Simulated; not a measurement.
The numbers below are computed, except where a source is named.
Species: the astatine ion At3+. Configuration: [Hg] 6p1.5 7p0.5 (fractional occupations, a model configuration). Level of theory: scalar-relativistic Kohn-Sham, RPBE, spin-polarised, spherical densities, finite nucleus; open shells are filled with parallel spins first (spin-orbit coupling, left out, can overturn this in heavy ions); Fermi nuclear charge, rms radius 5.5391 fm (a radial shooting solver on a logarithmic mesh with Libxc functionals).

Normalised radial functions P(r) = r R(r), r in bohr:

```
   r/bohr * 6s up (the largest magnitude, 0.75, reaches the edge; | marks zero)
 0.001541                             | *
 0.002511                             |  *
 0.004057                             |  *
 0.006557                             |   *
   0.0106                             |  *
  0.01713                             *
   0.0279                         *   |
  0.04509                       *     |
  0.07286                             *
   0.1177                             |       *
   0.1903                            *|
   0.3075                  *          |
    0.501                             |          *
   0.8096                             |         *
    1.308    *                        |
    2.114  *                          |
    3.417                      *      |
    5.567                             *
    8.996                             *
    14.54                             *
```

6s up: eigenvalue -49.898 eV, 5 radial nodes at r = 0.0176, 0.0714, 0.184, 0.410, 0.928 bohr, <r> = 1.84 bohr, 90 % of the charge inside 2.61 bohr.

Cost: the calculation behind this took 0.31 s of wall time on one thread (processor not recorded).
